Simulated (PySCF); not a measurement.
Removing the step error of a finite difference

System: CH₇BOSi (SMILES COB[SiH3]), singlet, geometry from GFN2-xTB. Level: HF/6-31G, polarisability (PySCF). Sums are taken with unrounded values, so a last digit can differ.

Second differences of the energy in a field along z gave a polarisability along z of 47.662 bohr³ at step 0.005 and 48.656 bohr³ at step 0.05 (atomic units).

Problem. Extrapolate to zero step.

Solution. The leading error of a symmetric difference goes as h², so A(h) = A0 + c h². Then c = (48.656 - (47.662))/(0.05² - 0.005²) = 402 (atomic units) and A0 = 47.662 - c × 0.005² = 47.652 bohr³. The analytic value from the same program and level is 47.653 bohr³: the smaller step missed it by 0.009, the extrapolation by -0.001.
